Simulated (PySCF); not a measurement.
CH$_{3}$BeCl (SMILES [CH3][Be][Cl]), singlet, at a GFN2-xTB geometry (such geometries of metal compounds can be far from the true shape), atoms displaced at random by about 0.03 Å a coordinate.

Here is a job for PySCF.
```python
from pyscf import gto, scf, dft

mol = gto.M(
    atom='''
Be    0.643426    0.443270   -0.717094
Cl    1.701390    1.130614   -1.914294
C    -0.381977   -0.271987    0.412088
H    -0.962396   -1.080579    0.042244
H    -1.165873    0.339556    0.862526
H     0.147192   -0.655657    1.298690
''',
    basis='def2-svp',
    charge=0,
    spin=0,
    verbose=4,
)

mf = dft.RKS(mol)
mf.xc = 'tpss'
mf.kernel()
g = mf.nuc_grad_method()
grad = g.kernel()
```

Problem. What is the computed HOMO energy (TPSS/def2-SVP, gradient run with PySCF)?

Solution. -7.78 eV

Problem. What number of basis functions does TPSS/def2-SVP, gradient give?

Solution. 56

Problem. What nuclear repulsion energy does TPSS/def2-SVP, gradient give?

Solution. 63.1262 Eh

Problem. What HOMO-LUMO gap does TPSS/def2-SVP, gradient give?

Solution. 7.43 eV
